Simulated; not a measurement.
**Four-centre ligand exchange**

Start structure (CH4BCl2F, closed shell), relaxed at PBE0-D4/def2-TZVP:

| atom | x (Å) | y (Å) | z (Å) |
| --- | --- | --- | --- |
| B1 | -0.7142 | 0.6407 | -0.6107 |
| C2 | 0.7872 | 0.5118 | -0.2642 |
| Cl3 | -1.9087 | -0.4081 | 0.1704 |
| Cl4 | -1.3364 | 1.8154 | -1.7360 |
| H5 | -0.5089 | -1.7527 | 1.2590 |
| F6 | 0.2027 | -2.2400 | 1.6059 |
| H7 | 1.1110 | -0.5323 | -0.2552 |
| H8 | 0.9417 | 0.8731 | 0.7602 |
| H9 | 1.4256 | 1.0920 | -0.9295 |

The step: CH₃BCl₂ ([CH3][B]([Cl])[Cl]) + HF → BCl₂F ([F][B]([Cl])[Cl]) + CH₄; bonds formed: B1–F6, C2–H5; bonds broken: B1–C2, H5–F6. Basis: def2-TZVPP and def2-QZVPP; cores frozen in the correlated methods. Extrapolation: Hartree–Fock as exp(−7.88 √X), correlation as X^−2.97. Energies below are by CCSD(T) at an estimated basis limit (MP2 extrapolated from triple and quadruple zeta, plus CCSD(T) − MP2 in triple zeta).

(1) What are the electronic barrier and the energy of the step, from the start structure to the end structure? (Judge from chemistry; the value comes from the calculation.)

No T1 diagnostic of these runs exceeds 0.011. The end structure is not quite a true minimum (one mode of 48i cm⁻¹).

## Answers

(1) By the calculation: Barrier 1.449 eV; step energy -1.145 eV (downhill); reverse barrier, their difference, 2.594 eV. Barrier and step energy count from the start structure, the reverse barrier from the end structure.

The saddle point: One imaginary mode of 1174i cm⁻¹.
```csv
pair,start (Å),saddle (Å),end (Å)
B1–F6,3.75,1.60,1.31
C2–H5,3.02,1.40,1.09
B1–C2,1.55,1.72,3.57
H5–F6,0.93,1.15,2.87
```

Zero-point energy (harmonic, PBE0-D4): ZPE is 1.481 eV at the start and 1.412 eV at the saddle, so the barrier goes from 1.449 to 1.379 eV.

Labels in which every atom is bracketed show which atoms are joined, not bond orders.

For scale, one of the runs: CCSD(T)/def2-TZVPP, 233 basis functions, launched by `dft run in.yaml --threads 4 --pin off --events-out ev --progress --plain --max-ram 9574MiB`. Time: 2.1 min of wall clock on 4 CPU threads of an Arm Neoverse V1; the host was shared. Peak host memory: 4.1 GiB.
